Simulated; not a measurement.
Consider the cleavage of the Al–Si bond: `C[O][Al]([CH3])[SiH3]` + NH₃ → `C[O][Al]([CH3])[NH2]` + SiH₄.

Computed with an electronic-structure code on PBE0-D4/def2-TZVP structures; ΔE is electronic, products minus reactants. CCSD(T)/CBS adds triple-zeta CCSD(T) − MP2 to the extrapolated MP2 energy (def2 sets, frozen cores). This one scheme is used for every species. DFT in def2-TZVPP. HSE06 is defined as in plane-wave codes. Each species was taken in one conformer, which may not be the lowest.

`C[O][Al]([CH3])[SiH3]`:

Cartesian coordinates in Å:
```
C -1.850 -0.827 1.406
O -0.485 -0.891 1.123
Al 0.543 -0.141 0.009
C 2.425 -0.626 0.064
Si -0.436 1.489 -1.554
H -2.303 -1.819 1.307
H -2.007 -0.489 2.436
H -2.389 -0.140 0.739
H 2.632 -1.342 0.862
H 3.056 0.254 0.223
H 2.743 -1.071 -0.884
H -0.018 2.881 -1.211
H -1.927 1.476 -1.565
H 0.016 1.245 -2.955
```

NH₃:

Cartesian coordinates in Å:
```
N -0.085 0.249 -0.101
H 0.068 0.281 0.900
H -0.766 -0.480 -0.274
H 0.784 -0.050 -0.525
```

`C[O][Al]([CH3])[NH2]`:

Cartesian coordinates in Å:
```
C 1.669 1.139 -1.053
O 0.598 0.259 -1.187
Al -0.510 -0.426 -0.106
C -0.465 -0.040 1.800
N -1.700 -1.510 -0.830
H 1.503 2.039 -1.656
H 1.831 1.460 -0.014
H 2.596 0.671 -1.404
H -0.592 1.030 1.993
H -1.252 -0.568 2.345
H 0.493 -0.328 2.243
H -2.421 -1.993 -0.322
H -1.751 -1.732 -1.810
```

SiH₄:

Cartesian coordinates in Å:
```
Si 0.000 0.000 0.000
H 0.385 1.250 -0.703
H 0.078 -1.143 -0.945
H -1.389 0.127 0.510
H 0.926 -0.234 1.137
```

| level | ΔE (kJ/mol) | difference from CCSD(T)/CBS |
| --- | --- | --- |
| PBE-D4 | -63.8 | 20.2 |
| revPBE-D4 | -65.7 | 18.3 |
| r2SCANh-D4 | -82.2 | 1.8 |
| HSE06-D4 | -69.2 | 14.8 |
| CAM-B3LYP-D4 | -91.6 | -7.6 |
| ωB97M-V | -89.0 | -5.0 |
| PBE | -64.9 | 19.1 |
| PBE0 | -70.7 | 13.3 |
| HSE06 | -70.5 | 13.5 |
| BHLYP | -94.1 | -10.1 |
| CAM-B3LYP | -93.2 | -9.2 |
| RPA@PBE/def2-TZVPP | -83.6 | 0.4 |
| MP2/def2-TZVPP | -92.7 | -8.7 |
| SCS-MP2/def2-TZVPP | -94.8 | -10.8 |
| HF/def2-QZVPP | -102.4 | -18.4 |
| HF/CBS(def2) | -102.6 | -18.6 |
| CCSD(T)/CBS | -84.0 | 0 |

Largest T1 diagnostic among the species: 0.013.

Leaving LDA and LC-ωPBE aside and taking each functional with its dispersion term where it has one, the values spread over 27.8 kJ/mol, from CAM-B3LYP-D4 to PBE-D4. LDA lies −4.4 kJ/mol from PBE without D4. From BLYP to BHLYP (50 % exact exchange), in def2-TZVPP and without D4, ΔE moves by −11.1 kJ/mol. In def2-TZVPP, CCSD(T) changes the Hartree–Fock value by +17.1 kJ/mol (the triples alone add +2.8 kJ/mol) and MP2 changes it by +8.4 kJ/mol.

CCSD(T)/CBS has its own doubt, a few kJ/mol and more with outer-core shells, so smaller differences from it don't rank the levels.

Wall times of runs on species here (4 to 14 atoms): revPBE-D4/def2-TZVPP single point (4 runs), 0.56 to 2.7 s each on 2 to 4 threads; CAM-B3LYP-D4/def2-TZVPP single point (4 runs), 0.56 to 4.7 s each on 2 to 4 threads; B3LYP-D4/def2-TZVPP single point (4 runs), 0.65 to 6.5 s each on 2 to 4 threads; wB97M-V/def2-TZVPP single point (4 runs), 1.9 to 13 s each on 2 to 4 threads; MP2/def2-QZVPP single point (2 runs), 30 to 32 s each on 4 threads; CCSD(T)/def2-TZVPP single point (4 runs), 1 s to 7.6 min each on 2 to 4 threads. They ran on various AMD EPYC, Arm Neoverse and Intel Xeon processors (where recorded). Some hosts were shared, so the times are rough. The program was a development build.
